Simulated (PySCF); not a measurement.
A side-by-side comparison of computed properties.

First species: C6H13N.
SMILES: `NC1CCCCC1`

Second species: C₃H₁₀SSi₂.
InChI=1S/C3H10SSi2/c5-4-3-1-2-6-3/h3H,1-2,6H2,5H3/t3-/m1/s1

Levels: wB97X-D/def2-SVPD for HOMO energy, LUMO energy, HOMO–LUMO gap and static isotropic polarisability; TDDFT wB97X-D/def2-SVPD for lowest singlet excitation; TDA wB97X-D/def2-SVPD for lowest triplet excitation (Tamm–Dancoff). Geometries: GFN2-xTB. Each species is one conformer at its optimised geometry, gas phase, non-relativistic unless stated. Electronic properties by PySCF.

Dipoles, sizes and rotational constants follow the conformer. The torsions of the flexible species, by atom-mapped SMILES:
- `[SiH3:1][S:2][C@H:3]1[CH2:4][CH2:5][SiH2:6]1`: Si1–S2–C3–C4 -70°

The conformers of `NC1CCCCC1` aren't listed.

Values for the first species:

- HOMO energy: -8.62 eV
- LUMO energy: 2.47 eV
- HOMO–LUMO gap: 11.09 eV
- Lowest singlet excitation: 6.60 eV
- Lowest triplet excitation (Tamm–Dancoff): 6.42 eV
- Static isotropic polarisability: 77.6 au

Estimate the same properties for the second species, and the change in each.

```csv
property,first,second,second less first
HOMO energy,-8.62 eV,-8.35 eV,+0.27 eV
LUMO energy,2.47 eV,1.44 eV,-1.03 eV
HOMO–LUMO gap,11.09 eV,9.79 eV,-1.30 eV
lowest singlet excitation,6.60 eV,5.47 eV,-1.13 eV
lowest triplet excitation (Tamm–Dancoff),6.42 eV,5.16 eV,-1.26 eV
static isotropic polarisability,77.6 au,106.5 au,+28.9 au
```

On the first: The principal polarisabilities are 69.1, 78.5 and 85.1 au; their mean is the isotropic value. The polarisability is 11.50 Å³ as a volume (1 au = 0.148185 Å³), or 1.39 au for each of the 56 electrons.

On the second: The 8 singlets span 5.47 to 7.09 eV, and their oscillator strengths add up to 0.23. S1 lies 4.32 eV below the HOMO–LUMO gap; its leading configuration is HOMO→LUMO, weight 0.72.

Time and hardware: of two timed runs behind this (TDDFT wB97X-D/def2-SVPD; inputs of 16 to 20 atoms), the shorter took 38 s of wall time and the longer 41 s, on one thread of Arm Neoverse V1 (where recorded). Some hosts were shared with other jobs.
